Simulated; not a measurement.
The numbers below are computed, except where a source is named.
Ra66+, 22 electrons, occupied as [Ar] 3d4.

Level of theory: scalar-relativistic Kohn-Sham, PBEsol, spin-polarised, spherical densities, finite nucleus; open shells are filled with parallel spins first (spin-orbit coupling, left out, can overturn this in heavy ions); Fermi nuclear charge, rms radius 5.7211 fm (a radial shooting solver on a logarithmic mesh with Libxc functionals).

Energy parts (eV):
total: -553575.06
kinetic: 655935.36
electron-nucleus: -1268509.92
Hartree: 65700.74
exchange-correlation: -6701.24

Orbitals (lengths in bohr, moments of r in powers of bohr; r(90%) holds 90 % of the orbital's charge):
[
 {"orbital": "1s up", "occ.": "1", "eigenvalue (eV)": "-109054.3", "<r^4>": "2.475e-07", "<1/r>": "113.4", "<r^2>": "0.0002964", "r(90%)": "0.0269"},
 {"orbital": "1s down", "occ.": "1", "eigenvalue (eV)": "-109053.8", "<r^4>": "2.474e-07", "<1/r>": "113.5", "<r^2>": "0.0002964", "r(90%)": "0.0269"},
 {"orbital": "2s up", "occ.": "1", "eigenvalue (eV)": "-23991.37", "<r^4>": "0.00003372", "<1/r>": "26.85", "<r^2>": "0.004406", "r(90%)": "0.0949"},
 {"orbital": "2s down", "occ.": "1", "eigenvalue (eV)": "-23966.64", "<r^4>": "0.00003363", "<1/r>": "26.88", "<r^2>": "0.004400", "r(90%)": "0.0948"},
 {"orbital": "2p up", "occ.": "3", "eigenvalue (eV)": "-21005.03", "<r^4>": "0.00002914", "<1/r>": "22.94", "<r^2>": "0.003839", "r(90%)": "0.0914"},
 {"orbital": "2p down", "occ.": "3", "eigenvalue (eV)": "-20984.21", "<r^4>": "0.00002903", "<1/r>": "22.96", "<r^2>": "0.003831", "r(90%)": "0.0913"},
 {"orbital": "3s up", "occ.": "1", "eigenvalue (eV)": "-9113.520", "<r^4>": "0.001005", "<1/r>": "10.43", "<r^2>": "0.02607", "r(90%)": "0.221"},
 {"orbital": "3s down", "occ.": "1", "eigenvalue (eV)": "-9083.863", "<r^4>": "0.001010", "<1/r>": "10.41", "<r^2>": "0.02614", "r(90%)": "0.221"},
 {"orbital": "3p up", "occ.": "3", "eigenvalue (eV)": "-8256.378", "<r^4>": "0.001095", "<1/r>": "9.326", "<r^2>": "0.02679", "r(90%)": "0.226"},
 {"orbital": "3p down", "occ.": "3", "eigenvalue (eV)": "-8227.160", "<r^4>": "0.001103", "<1/r>": "9.302", "<r^2>": "0.02688", "r(90%)": "0.226"},
 {"orbital": "3d up", "occ.": "4", "eigenvalue (eV)": "-7569.127", "<r^4>": "0.0007624", "<1/r>": "8.699", "<r^2>": "0.02138", "r(90%)": "0.208"},
 {"orbital": "3d down", "occ.": "0", "eigenvalue (eV)": "-7532.128", "<r^4>": "0.0007706", "<1/r>": "8.684", "<r^2>": "0.02148", "r(90%)": "0.208"}
]

The highest occupied level is 3d up at -7569.1 eV. The spin density at the nucleus is -210.9 e/bohr^3 (1s -37.1, 2s -558.2, 3s 384.3). The density falls to 0.001 e/bohr^3 at r = 0.50 bohr.

The calculation behind this took 0.12 s on one thread (processor not recorded).
